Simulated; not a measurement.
No59+, 43 electrons, occupied as [Kr] 4d7.

Calculated with a radial shooting solver on a logarithmic mesh with Libxc functionals: Dirac Kohn-Sham, exchange-only PBE, spin-unpolarised, spherical densities, finite nucleus; open shells fill j = l - 1/2 first; Fermi nuclear charge, rms radius 5.9 fm (estimated from 0.836 A^(1/3) + 0.57 fm).

Energy parts (hartree):
total: -34045.6861
kinetic: 45258.0375
electron-nucleus: -85326.6562
Hartree: 6464.8559
exchange: -441.9234

Orbitals (lengths in bohr, moments of r in powers of bohr):
| orbital | occ. | eigenvalue (hartree) | <r^4> | <r> |
|---|---|---|---|---|
| 1s1/2 | 2 | -5614.002 | 1.109e-07 | 0.01162 |
| 2s1/2 | 2 | -1189.406 | 0.00001415 | 0.04783 |
| 2p1/2 | 2 | -1156.938 | 7.766e-06 | 0.03803 |
| 2p3/2 | 4 | -918.4520 | 0.00001792 | 0.04971 |
| 3s1/2 | 2 | -396.1870 | 0.0004834 | 0.1243 |
| 3p1/2 | 2 | -381.2815 | 0.0003986 | 0.1158 |
| 3p3/2 | 4 | -323.6074 | 0.0007132 | 0.1358 |
| 3d3/2 | 4 | -300.7534 | 0.0004338 | 0.1163 |
| 3d5/2 | 6 | -289.7772 | 0.0005071 | 0.1220 |
| 4s1/2 | 2 | -180.6317 | 0.007323 | 0.2529 |
| 4p1/2 | 2 | -173.8124 | 0.006986 | 0.2477 |
| 4p3/2 | 4 | -154.8970 | 0.01084 | 0.2779 |
| 4d3/2 | 4 | -144.5927 | 0.009547 | 0.2651 |
| 4d5/2 | 3 | -140.9684 | 0.01063 | 0.2730 |

The highest occupied level is 4d5/2 at -3835.9 eV. For comparison, the ionisation energy in NIST's Atomic Spectra Database is 3878 eV (theoretical). In exact Kohn-Sham theory the highest level is minus the ionisation energy, but local and semilocal functionals leave it too shallow, through self-interaction and a potential that decays too fast; potentials with the right tail come closer. The electron density at the nucleus is 1.448e+07 e/bohr^3. The density falls to 0.001 e/bohr^3 at r = 0.77 bohr. Summed over all electrons, <r^2> = 1.556 bohr^2, which gives a Langevin (diamagnetic) susceptibility term of -1.23 x 10^-6 cm^3/mol.

Beside tabulated values, note that spin-unpolarised runs miss the spin-polarisation part of the exchange energy of open shells.

The calculation behind this took 0.11 s of wall time on one thread (processor not recorded).
